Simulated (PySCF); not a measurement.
Input of a run (B3LYP/def2-SVP geometry optimisation, gas phase (PySCF 2.14.0)), started from GFN2-xTB:
```
{"job": {"xc": "B3LYP", "basis": "def2-SVP", "grid": 1, "kind": "geom"}, "charge": 0, "multiplicity": 1}
O      3.410225     2.378950     0.295703
C      3.259354     1.238378    -0.064218
C      1.979956     0.525108    -0.115708
C      1.930490    -0.815317    -0.560214
C      0.742265    -1.482198    -0.609328
C     -0.460357    -0.850892    -0.218949
C     -1.702172    -1.515788    -0.259143
C     -2.848791    -0.877060     0.124912
C     -2.808088     0.455152     0.567127
C     -1.620412     1.128672     0.618530
C     -0.418503     0.498034     0.229206
C      0.819219     1.161769     0.270009
H      4.123974     0.627262    -0.395376
H      2.848341    -1.300819    -0.859453
H      0.700438    -2.507429    -0.948662
H     -1.731642    -2.540927    -0.599574
H     -3.796597    -1.393858     0.091051
H     -3.725138     0.941138     0.865757
H     -1.580123     2.153481     0.957595
H      0.872413     2.187020     0.607698
```

Output (energies in Eh, forces in Eh/bohr):
```
step   0  E = -498.85661116  max force = 0.009587
step   1  E = -498.85935662  max force = 0.001507
step   2  E = -498.85936890  max force = 0.000722
step   3  E = -498.85936876  max force = 0.000643
step   4  E = -498.85937092  max force = 0.000289
optimisation converged
```

Question: Summarise the run.

Answer: The energy falls by 1.7 kcal/mol over 5 energy and gradient evaluations, the largest force component goes from 0.0096 to 2.9e-04 Eh/bohr, and the atoms move by 0.028 Å rms after alignment. The bond that changes most is C2–C3 (aldehyde carbon to substituted aromatic carbon), which lengthens by 0.019 Å. Bonds longer at the end by more than 0.005 Å: 20 of 21; shorter: 0. The energy never rose by more than 1e-6 Eh on the way. The first step brought 99 % of the lowering.

Question: What are the final bond lengths?

Answer: O1=C2 1.210 Å, C2–C3 1.485 Å, C3–C4 1.422 Å, C4–C5 1.377 Å, C5–C6 1.425 Å, C6–C7 1.423 Å, C7–C8 1.379 Å, C8–C9 1.419 Å, C9–C10 1.378 Å, C10–C11 1.425 Å, C11–C12 1.417 Å, C3–C12 1.387 Å, C6–C11 1.439 Å, C2–H13 1.122 Å, C4–H14 1.094 Å, C5–H15 1.093 Å, C7–H16 1.093 Å, C8–H17 1.093 Å, C9–H18 1.093 Å, C10–H19 1.093 Å, C12–H20 1.093 Å. Numbering counts from 1 in the input's order; the species is `O=Cc1ccc2ccccc2c1`.

The run used 208 basis functions and 36 SCF cycles in all. On 4 threads, Intel Xeon 6975P-C (x86_64), shared host with 192 logical CPUs at a one-minute load of 94, this took 31 s wall, 3.0 min CPU and 1.2 GiB of memory at its peak.

Not checked by B3LYP/def2-SVP frequencies. One conformer, not necessarily the lowest.

Shape of the structure used: `[O:1]=[CH:2][c:3]1[cH:4][cH:5][c:6]2[cH:7][cH:8][cH:9][cH:10][c:11]2[cH:12]1`: O1–C2–C3–C4 180°.
